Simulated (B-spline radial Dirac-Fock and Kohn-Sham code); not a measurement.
The computed values come from a radial B-spline solver: Dirac-Fock ΔSCF + Breit + QED. Free atoms and ions in their tabulated ground configurations, energies from the vacuum level.

Question: Order these levels by binding energy, lowest first.
A. Te⁷⁺ 4p3/2
B. Hs⁵⁺ 5d5/2
C. Gd 4p1/2
D. Tm⁺ 4d3/2
E. Sb⁶⁺ 4p3/2
F. V⁶⁺ 3s

Answer: F (183.6 eV), E (195.7 eV), D (199.1 eV), A (226.7 eV), B (288.8 eV), C (323.4 eV).
